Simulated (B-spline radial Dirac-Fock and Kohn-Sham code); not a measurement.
Magnetic form factor of the 3d shell of No⁷⁷⁺

System: No⁷⁷⁺ in the configuration [Ar] 3d7.

Model: Dirac-Fock orbitals of the configuration average with a finite nucleus. Program: an atomic code on a B-spline grid. ⟨j_K⟩ is the integral of the 3d radial density with the spherical Bessel function j_K(4πsr), s = sin θ/λ.

| s (Å⁻¹) | ⟨j0⟩ | ⟨j2⟩ | ⟨j4⟩ |
| --- | --- | --- | --- |
| 0 | 1.0000 | 0.0000 | 0.0000 |
| 0.05 | 0.9997 | 0.0001 | 0.0000 |
| 0.1 | 0.9989 | 0.0005 | 0.0000 |
| 0.15 | 0.9974 | 0.0010 | 0.0000 |
| 0.2 | 0.9955 | 0.0018 | 0.0000 |
| 0.25 | 0.9929 | 0.0028 | 0.0000 |
| 0.3 | 0.9898 | 0.0041 | 0.0000 |
| 0.35 | 0.9861 | 0.0055 | 0.0000 |
| 0.4 | 0.9819 | 0.0072 | 0.0000 |
| 0.45 | 0.9772 | 0.0091 | 0.0000 |
| 0.5 | 0.9719 | 0.0112 | 0.0001 |
| 0.6 | 0.9598 | 0.0159 | 0.0001 |
| 0.7 | 0.9457 | 0.0215 | 0.0002 |
| 0.8 | 0.9297 | 0.0277 | 0.0003 |
| 0.9 | 0.9118 | 0.0346 | 0.0005 |
| 1 | 0.8923 | 0.0420 | 0.0008 |
| 1.1 | 0.8712 | 0.0500 | 0.0011 |
| 1.2 | 0.8487 | 0.0584 | 0.0015 |
| 1.4 | 0.7999 | 0.0762 | 0.0027 |
| 1.6 | 0.7470 | 0.0949 | 0.0045 |

Radial moments of the shell: ⟨r²⟩ = 0.01546, ⟨r⁴⟩ = 0.0004021, ⟨r⁶⟩ = 1.578e-05 in powers of bohr.

Values without a named source are computed, but for edge energies of neutral atoms, which are taken from tables.
